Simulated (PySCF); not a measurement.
Harmonic spectrum computed at PBE0 in the def2-TZVP basis family (core potentials from Rb on, PySCF, no spin–orbit coupling):

```tsv
ω (cm⁻¹)	IR (km/mol)
202	0.1
561	45.4
582	1.9
```

**Question.** Which molecule gave it? In each, all ligands are bound to the one heavy central atom.
A. AsS₂⁺ (singlet)
B. AtS₂⁺ (singlet)
C. IS₂⁺ (singlet)
D. TaS₂⁺ (singlet)

**Answer.** D. It has C2v symmetry with Ta–S 2.116 Å (×2).

Timing: 4 timed runs behind this (inputs of 3 atoms) took 11 to 20 s of wall time each, on 4 threads (processor not recorded).
